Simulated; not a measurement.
Bk32+, configuration [Kr] 4d10 4f14 5s2 5p3 (the NIST ground configuration).

Calculated with a radial shooting solver on a logarithmic mesh with Libxc functionals: Dirac Kohn-Sham, relativistic LDA (MacDonald-Vosko exchange, VWN5 correlation), spin-unpolarised, spherical densities, finite nucleus; open shells fill j = l - 1/2 first; Fermi nuclear charge, rms radius 5.82 fm (estimated from 0.836 A^(1/3) + 0.57 fm).

Energy parts (hartree):
part                       energy
total                 -31644.1405
kinetic                39803.8780
electron-nucleus      -80368.6189
Hartree                 9311.5538
exchange-correlation    -390.9534

Orbitals (lengths in bohr, moments of r in powers of bohr; <r^-3> diverges for s and p1/2; r(max) is where P^2 peaks):
| orbital | occ. | eigenvalue (hartree) | <r^4> | <r^-3> | <1/r> | r(max) |
|---|---|---|---|---|---|---|
| 1s1/2 | 2 | -4836.363 | 1.503e-07 | - | 134.2 | 0.007411 |
| 2s1/2 | 2 | -951.3686 | 0.00001977 | - | 34.37 | 0.04495 |
| 2p1/2 | 2 | -921.7481 | 0.00001109 | - | 34.36 | 0.03157 |
| 2p3/2 | 4 | -741.1157 | 0.00002282 | 42450 | 24.16 | 0.04112 |
| 3s1/2 | 2 | -269.9660 | 0.0006966 | - | 12.46 | 0.1270 |
| 3p1/2 | 2 | -256.2146 | 0.0005823 | - | 12.38 | 0.1171 |
| 3p3/2 | 4 | -213.8211 | 0.0009823 | 10820 | 9.668 | 0.1359 |
| 3d3/2 | 4 | -192.0791 | 0.0006092 | 1945 | 9.581 | 0.1038 |
| 3d5/2 | 6 | -183.6690 | 0.0007055 | 1451 | 9.062 | 0.1088 |
| 4s1/2 | 2 | -95.28068 | 0.01334 | - | 5.399 | 0.2807 |
| 4p1/2 | 2 | -88.90926 | 0.01327 | - | 5.298 | 0.2757 |
| 4p3/2 | 4 | -77.31090 | 0.02087 | 3015 | 4.366 | 0.3111 |
| 4d3/2 | 4 | -67.17303 | 0.02060 | 518.6 | 4.207 | 0.2970 |
| 4d5/2 | 6 | -65.03477 | 0.02319 | 376.7 | 4.026 | 0.3069 |
| 4f5/2 | 6 | -51.65453 | 0.02058 | 98.16 | 3.803 | 0.2554 |
| 4f7/2 | 8 | -51.05370 | 0.02171 | 91.37 | 3.736 | 0.2595 |
| 5s1/2 | 2 | -44.86816 | 0.1682 | - | 2.640 | 0.5558 |
| 5p1/2 | 2 | -42.08869 | 0.1828 | - | 2.560 | 0.5636 |
| 5p3/2 | 1 | -38.38870 | 0.2591 | 997.0 | 2.238 | 0.6216 |
| 5d3/2 | 0 | -34.03909 | 0.3050 | 166.1 | 2.114 | 0.6393 |
| 5d5/2 | 0 | -33.35503 | 0.3315 | 122.2 | 2.054 | 0.6549 |
| 6s1/2 | 0 | -26.32865 | 1.222 | - | 1.574 | 0.9627 |

The highest occupied level is 5p3/2 at -1044.6 eV. The electron density at the nucleus is 9.278e+06 e/bohr^3. The density falls to 0.001 e/bohr^3 at r = 1.33 bohr.

The calculation behind this took 0.13 s of wall time on one thread (processor not recorded).
